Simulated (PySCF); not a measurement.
C₃H₄, SMILES C1=CC1. Heavy atoms are numbered as in [CH:1]1=[CH:2][CH2:3]1. Hydrogens are named by the atom that carries them.

The structure is a stationary point at B3LYP-D3(BJ)/def2-TZVP.

The numbers are results of PySCF with r2SCAN/def2-TZVPD, not measurements.

Mulliken values depend strongly on the basis, most of all with diffuse functions as here. ESP charges are fitted to the potential on shells at 1.4 to 2.0 van der Waals radii. Atomic charges (e), one atom of each kind:

```json
[
 {"atom": "C1 (CH)", "Mulliken": "-0.23", "ESP fit": "-0.17", "meta-Löwdin": "-0.13", "IAO": "[?]"},
 {"atom": "C3 (CH2)", "Mulliken": "-0.27", "ESP fit": "-0.19", "meta-Löwdin": "-0.22", "IAO": "[?]"},
 {"atom": "H on C1", "Mulliken": "0.22", "ESP fit": "0.18", "meta-Löwdin": "0.14", "IAO": "[?]"},
 {"atom": "H on C3", "Mulliken": "0.15", "ESP fit": "0.09", "meta-Löwdin": "0.09", "IAO": "[?]"}
]
```

Complete the blanks. (An estimate is asked for; the answer gives what the named calculation found.)


- C1 (CH), IAO: -0.15
- C3 (CH2), IAO: -0.28
- H on C1, IAO: 0.17
- H on C3, IAO: 0.12
